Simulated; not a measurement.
A set of 12 reactions (group exchange), with CCSD(T)/CBS values in kJ/mol:

| reaction | ΔE |
| --- | --- |
| `BOC(C)F` + `C[SiH2][SiH2]S` → `B[SiH](S)[SiH2]C` + `CC(O)F` | 152.3 |
| `C[Se][SiH2]S` + `OBO` → `C[Se]B(O)O` + `[SiH3]S` | 20.0 |
| `F[SiH2]CS` + `NC(O)O` → `NC(O)(O)[SiH2]F` + CH₃SH | 33.2 |
| `[SH][In]([SH])[SH]` + `C=C1C=C1Cl` → `[SH][In]([SH])[Cl]` + `C=C1C=C1S` | -65.9 |
| `[BH2][Al]([SiH3])[O][SiH3]` + `CN1C=NC1` → `BC1=NCN1C` + `[SiH3][O][AlH][SiH3]` | -48.5 |
| `[CH3][Ge]([SiH3])([Cl])[Cl]` + `ClB[SeH]` → `[SiH3]B(Cl)[SeH]` + `[CH3][GeH]([Cl])[Cl]` | 31.8 |
| `[OH][AlH][Zn][F]` + CH₄ → `[CH3][Zn][F]` + `[OH][AlH2]` | 61.4 |
| `[SiH]S` + `CSC=O` → `CS[Si]S` + `C=O` | -77.9 |
| `[GeH3][GeH2][GeH2][GeH2][GeH2][GeH3]` + `[SiH3][SiH2][SiH2][GeH3]` → `[GeH3][SiH2][SiH2][SiH2][GeH2][GeH3]` + `[GeH3][GeH2][GeH2][GeH3]` | 15.5 |
| `[Br][SnH3]` + `C[SiH2]Cl` → `C[SiH](Cl)[SnH3]` + HBr | 82.6 |
| `C[SiH](Br)Br` + `C/C(Cl)=C/F` → `C/C(F)=C(/C)Cl` + `Br[SiH2]Br` | 32.4 |
| `C=CSC(F)(F)F` + `CCOC=O` → `C=CC(=O)OCC` + `FC(F)(F)S` | -34.1 |

Gas-phase electronic energies from the program, PBE0-D4/def2-TZVP geometries. CCSD(T)/CBS adds triple-zeta CCSD(T) − MP2 to the extrapolated MP2 energy (def2 sets, frozen cores). This one scheme is used for every species. Double bonds are as drawn, so ΔE can hold a change between cis and trans. DFT in def2-TZVPP. B3LYP here is the variant with VWN-RPA as its local correlation; programs differ in this. Elements past krypton have def2 core potentials. For Br, Ge, In, Se, Sn outer-core shells are correlated without core-valence functions, which leaves a few kJ/mol of doubt a bond. Scalar relativity is left out up to krypton. Each species was taken in one conformer, which may not be the lowest.

Problem. Give the mean, mean absolute and largest difference (level minus CCSD(T)/CBS, kJ/mol) for: PBE-D4, PBE0-D4, B3LYP-D4, ωB97X-V, ωB97M-V, B2PLYP, PBE, r2SCAN, SCS-MP2/def2-TZVPP, CCSD/def2-TZVPP, HF/def2-QZVPP, SCS-MP2/def2-QZVPP, HF/CBS(def2), MP2/CBS(def2). (An estimate is asked.)

Solution. The calculation gave: 
| level | mean | mean absolute | largest |
| --- | --- | --- | --- |
| PBE-D4 | -0.3 | 6.1 | 13.7 |
| PBE0-D4 | -0.1 | 3.5 | -8.4 |
| B3LYP-D4 | 0.7 | 3.3 | 7.5 |
| ωB97X-V | -0.1 | 2.4 | 8.0 |
| ωB97M-V | 0.4 | 1.9 | 4.8 |
| B2PLYP | 1.2 | 2.9 | 8.0 |
| PBE | 0.5 | 5.3 | 16.8 |
| r2SCAN | 0.5 | 3.3 | 15.0 |
| SCS-MP2/def2-TZVPP | 0.3 | 3.1 | -8.3 |
| CCSD/def2-TZVPP | 0.0 | 2.4 | -6.2 |
| HF/def2-QZVPP | 3.3 | 9.0 | 32.8 |
| SCS-MP2/def2-QZVPP | 0.5 | 2.8 | 7.4 |
| HF/CBS(def2) | 3.3 | 9.0 | 32.9 |
| MP2/CBS(def2) | 0.1 | 3.5 | -7.8 |

The largest T1 diagnostic in the set is 0.016, for `[SiH]S` (customary mark 0.02).

CCSD(T)/CBS is a level of theory with its own doubt, and the functionals carry their triple-zeta basis error, so these figures describe this set and don't rank the functionals.

Wall-clock times of runs on species here (2 to 20 atoms): PBE-D4/def2-TZVPP single point (48 runs), 0.3 to 24 s each on 2 to 11 threads, plus one NVIDIA H100 GPU for 5 of the runs; B97M-V/def2-TZVPP single point (32 runs), 0.9 to 21 s each on 2 to 11 threads, plus one NVIDIA H100 GPU for 4 of the runs; MP2/def2-QZVPP single point (36 runs), 4.7 to 59 s each on 2 to 11 threads, plus one NVIDIA H100 GPU for 7 of the runs; PBE0-D4/def2-TZVP vibrational analysis (30 runs), 1.7 s to 4.1 min each on 2 to 8 threads, plus one NVIDIA H100 GPU for 2 of the runs. They ran on various AMD EPYC, Arm Neoverse and Intel Xeon processors (where recorded). Some hosts and some GPUs were shared with other jobs. The program was a development build.
